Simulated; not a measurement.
A set of 12 reactions (substitution), with CCSD(T)/CBS values in kJ/mol:

| reaction | ΔE |
| --- | --- |
| `C=[C](Br)[AlH][CH3]` + CH₃OH → `C=C(Br)OC` + `[CH3][AlH2]` | 76.0 |
| `CC[SiH2][TeH]` + `O[Si]Br` → `CO[Si]Br` + `C[SiH2][TeH]` | 42.6 |
| `C[O][GeH]` + `N=CO` → `C/N=C/O` + `[OH][GeH]` | -26.7 |
| `N[C](=O)[GeH2][OH]` + NH₃ → `NC(N)=O` + `[OH][GeH3]` | -12.6 |
| `C=C(O)OC` + NH₃ → `C=C(N)OC` + H₂O | -10.6 |
| `C=C(O)OC` + HBr → `C=C(Br)OC` + H₂O | 14.3 |
| `C#CC[CH2][GeH3]` + `C[SiH2]SS` → `C#CSS[SiH2]C` + `C[CH2][GeH3]` | 15.3 |
| `[CH3][Ge]([F])([F])[C]#N` + `[OH][GeH]([OH])[F]` → `C[O][GeH]([OH])[F]` + `N#[C][GeH]([F])[F]` | 116.0 |
| `BCC(C)O` + `COCN` → `CNCOC` + `BCCO` | 47.3 |
| `O=C([SiH3])C=[Se]` + H₂Se → `O=C([SiH3])[SeH]` + `C=[Se]` | 1.0 |
| `CC(N)=C=O` + H–F → `NC(F)=C=O` + CH₄ | 63.8 |
| `CSBCl` + `C[S][Hf]([OH])([F])[Cl]` → `C[O][Hf]([F])([Cl])[S]C` + `SBCl` | 36.7 |

Computed with an electronic-structure code on PBE0-D4/def2-TZVP structures; ΔE is electronic, products minus reactants. CCSD(T)/CBS is the MP2 limit (def2-TZVPP, def2-QZVPP) plus CCSD(T) − MP2 in def2-TZVPP, frozen cores. This one scheme is used for every species. DFT in def2-TZVPP. B3LYP here is the variant with VWN-RPA as its local correlation; programs differ in this. def2 core potentials past Kr. For Br, Ge, Hf, Se, Te outer-core shells are correlated without core-valence functions, which leaves a few kJ/mol of doubt a bond. Scalar relativity is left out up to krypton. Each species was taken in one conformer, which may not be the lowest.

Task: Give the mean, mean absolute and largest difference (level minus CCSD(T)/CBS, kJ/mol) for: r2SCAN-D4, PBE0-D4, B3LYP-D4, ωB97M-V, B2PLYP, r2SCAN, PBE0, B3LYP, HF/def2-TZVPP, SCS-MP2/def2-TZVPP, HF/def2-QZVPP, SCS-MP2/def2-QZVPP, HF/CBS(def2), MP2/CBS(def2). (Estimate.)

Result: The calculation gave: 
```csv
level,mean,mean absolute,largest
r2SCAN-D4,-4.6,7.6,-21.9
PBE0-D4,-3.1,5.4,-13.9
B3LYP-D4,-5.4,8.1,-21.5
ωB97M-V,-1.7,5.4,-16.9
B2PLYP,-4.1,6.5,-16.1
r2SCAN,-4.7,8.0,-23.0
PBE0,-3.6,6.5,-17.3
B3LYP,-6.2,10.0,-27.6
HF/def2-TZVPP,-3.6,13.2,-35.7
SCS-MP2/def2-TZVPP,-2.1,2.8,-6.6
HF/def2-QZVPP,-3.8,13.3,-36.2
SCS-MP2/def2-QZVPP,-1.4,1.8,-4.3
HF/CBS(def2),-3.8,13.3,-36.2
MP2/CBS(def2),0.9,4.6,11.0
```

The largest T1 diagnostic in the set is 0.016, for `C[O][GeH]` (customary mark 0.02).

CCSD(T)/CBS is a level of theory with its own doubt, and the functionals carry their triple-zeta basis error, so these figures describe this set and don't rank the functionals.

Wall times of runs on species here (2 to 14 atoms): PBE0-D4/def2-TZVPP single point (44 runs), 0.15 to 9.6 s each on 2 to 4 threads, plus one NVIDIA H100 GPU for 4 of the runs; B97M-V/def2-TZVPP single point (33 runs), 0.45 to 22 s each on 2 to 4 threads, plus one NVIDIA H100 GPU for one of the runs; MP2/def2-QZVPP single point (28 runs), 3.3 to 52 s each on 2 to 4 threads, plus one NVIDIA H100 GPU for 5 of the runs; PBE0-D4/def2-TZVP vibrational analysis (31 runs), 0.8 s to 3.6 min each on 2 to 4 threads. They ran on various AMD EPYC, Arm Neoverse and Intel Xeon processors (where recorded). Some hosts and some GPUs were shared, and the program was a development build.
